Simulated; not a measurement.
The seaborgium ion Sg+, configuration [Rn] 5f14 6d3 7s1 6f1 (not the ground configuration).

All-electron calculation, scalar-relativistic Kohn-Sham, XLYP, spin-polarised, spherical densities, finite nucleus; open shells are filled with parallel spins first (spin-orbit coupling, left out, can overturn this in heavy ions); Fermi nuclear charge, rms radius 5.97 fm (estimated from 0.836 A^(1/3) + 0.57 fm). Program: a radial shooting solver on a logarithmic mesh with Libxc functionals.

Energy parts (hartree):
total: -40456.9367
kinetic: 51255.3176
electron-nucleus: -105715.3106
Hartree: 14620.0168
exchange-correlation: -616.9604

Orbitals (lengths in bohr, moments of r in powers of bohr; <r^-3> diverges for s and p1/2):
orbital  occ.  eigenvalue (hartree)      <r^2>   <1/r>      <r>   <r^-3>
1s up       1             -6090.674  0.0001702   163.2  0.01087        -
1s down     1             -6090.673  0.0001702   163.2  0.01087        -
2s up       1             -1207.702   0.002492   38.56  0.04558        -
2s down     1             -1207.699   0.002492   38.56  0.04558        -
2p up       3             -941.5111   0.002455   29.09  0.04465    89240
2p down     3             -941.5085   0.002455   29.09  0.04465    89240
3s up       1             -318.7323    0.01609   13.93   0.1183        -
3s down     1             -318.7313    0.01609   13.93   0.1183        -
3p up       3             -247.0537    0.01853   11.35   0.1262    22930
3p down     3             -247.0527    0.01853   11.35   0.1262    22930
3d up       5             -198.2377    0.01569   10.31   0.1159     2179
3d down     5             -198.2358    0.01569   10.31   0.1159     2179
4s up       1             -88.28045    0.07227   6.108   0.2530        -
4s down     1             -88.27802    0.07227   6.108   0.2530        -
4p up       3             -65.02320    0.08872   5.115   0.2796     6483
4p down     3             -65.02092    0.08872   5.115   0.2796     6483
4d up       5             -46.42197    0.09569   4.596   0.2886    576.2
4d down     5             -46.41928    0.09569   4.596   0.2886    576.2
4f up       7             -28.36021    0.08819   4.250   0.2762    134.5
4f down     7             -28.35768    0.08819   4.250   0.2762    134.5
5s up       1             -21.78627     0.2860   2.865   0.5058        -
5s down     1             -21.78057     0.2860   2.865   0.5058        -
5p up       3             -14.18282     0.3766   2.390   0.5793     1763
5p down     3             -14.17777     0.3766   2.390   0.5793     1763
5d up       5              -7.61195     0.4965   2.023   0.6616    134.6
5d down     5              -7.60669     0.4961   2.023   0.6614    134.7
6s up       1              -3.84897      1.306   1.242    1.082        -
6s down     1              -3.82258      1.294   1.249    1.077        -
6p up       3              -2.00786      2.101  0.9496    1.368    292.4
6p down     3              -1.95725      2.070  0.9584    1.358    299.6
5f up       7              -1.60538     0.8859   1.519   0.8638    19.70
5f down     7              -1.59128     0.8724   1.526   0.8583    19.87
7s up       1              -0.68366      7.883  0.4745    2.658        -
7s down     0              -0.62383      8.174  0.4636    2.707        -
6d up       3              -0.62089      4.919  0.6129    2.068    10.97
6d down     0              -0.55173      5.064  0.6095    2.092    10.97
6f up       1              -0.08962      69.31  0.1532    7.775  0.04873

The highest occupied level is 6f up at -2.439 eV. The configuration is held as typed, so some empty levels lie below it. The density falls to 0.001 e/bohr^3 at r = 4.30 bohr. Summed over all electrons, <r^2> = 130.4 bohr^2, which gives a Langevin (diamagnetic) susceptibility term of -103 x 10^-6 cm^3/mol. The electron density at the nucleus is 2.343e+07 e/bohr^3 (large components only). The spin density at the nucleus is 892.3 e/bohr^3 (1s 2.5, 2s -3.4, 3s 1.9, 4s 2.6, 5s 1.2, 6s -79.8, 7s 967.5). Spin moment in Bohr magnetons: 5.

Run time: the run behind this took 0.55 s of wall time on one thread (processor not recorded).
